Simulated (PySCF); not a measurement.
**Radial density of At (astatine, neutral)**

UHF, [Xe] 4f14 5d10 6s2 6p4 7s1, 7s spin antiparallel (an excited configuration). Computed with PySCF 2.14 in aug-cc-pwCVTZ-PP with ECP60MDF (8s7p6d4f1g, 96 functions), with a scalar-relativistic core potential. This is the valence pseudo-density: the core potential removes the inner electrons and smooths the orbitals near the nucleus.

| r (bohr) | 4πr²ρ (e/bohr) | 4πr²(ρα − ρβ) |
| --- | --- | --- |
| 0.00549 | 1.342e-05 | 0.0000 |
| 0.00924 | 3.433e-05 | 0.0000 |
| 0.0155 | 7.546e-05 | 0.0000 |
| 0.0261 | 0.0001289 | 0.0000 |
| 0.0439 | 0.0001919 | 0.0000 |
| 0.0739 | 0.0003629 | 0.0000 |
| 0.124 | 0.002274 | 0.0000 |
| 0.209 | 0.02874 | 0.0004 |
| 0.352 | 0.7484 | 0.0102 |
| 0.592 | 13.19 | 0.1694 |
| 0.995 | 21.26 | -0.0613 |
| 1.67 | 6.392 | 0.7961 |
| 2.82 | 1.999 | 0.7615 |
| 4.74 | 0.3764 | -0.1998 |
| 7.97 | 0.07568 | -0.0751 |
| 13.4 | 3.148e-05 | 0.0000 |

Energies and moments cover only the electrons outside the core potential. Spin-orbit coupling is strong in this species (close to jj coupling), so the high-spin LS determinant is a model state, not a physical level. The outer electron is Rydberg-like, and this basis confines it to a smaller radius and binds it less than a complete one would. With the s spin flipped the determinant is a mixture of two multiplicities, not a spectroscopic state.
